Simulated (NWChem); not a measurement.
Isomers of C₄H₄O₂, each optimised at B3LYP/6-31G* with NWChem, gas phase unless a solvent is named. Flexible species stand in one conformer each, which need not be the lowest. Pople sets run with spherical d functions. Relative energies count from the lowest isomer at each level and are electronic, without zero-point energy, on those geometries.

A: C1OC=COC=1
B: O=C1CC(=O)C1
C: O1COC1=C=C
D: O1C=COC1=C

Problem. Which isomer is lowest, and do the levels agree? Levels: B3LYP/6-31G*; PBE/def2-TZVP; B3LYP/def2-TZVP; r2SCAN/def2-TZVP; CAM-B3LYP/def2-TZVP; M06-2X/def2-TZVP; Hartree-Fock/def2-TZVP.

Solution. All put B lowest.
```csv
quantity,A,B,C,D
"relative energy, B3LYP/6-31G* (kcal/mol)",24.7,0.0,50.2,15.7
"relative energy, PBE/def2-TZVP (kcal/mol)",25.5,0.0,50.1,14.7
"relative energy, B3LYP/def2-TZVP (kcal/mol)",23.1,0.0,49.3,13.9
"relative energy, r2SCAN/def2-TZVP (kcal/mol)",24.0,0.0,50.7,12.6
"relative energy, CAM-B3LYP/def2-TZVP (kcal/mol)",21.9,0.0,50.3,12.9
"relative energy, M06-2X/def2-TZVP (kcal/mol)",18.7,0.0,46.9,10.0
"relative energy, Hartree-Fock/def2-TZVP (kcal/mol)",24.8,0.0,53.6,17.7
```
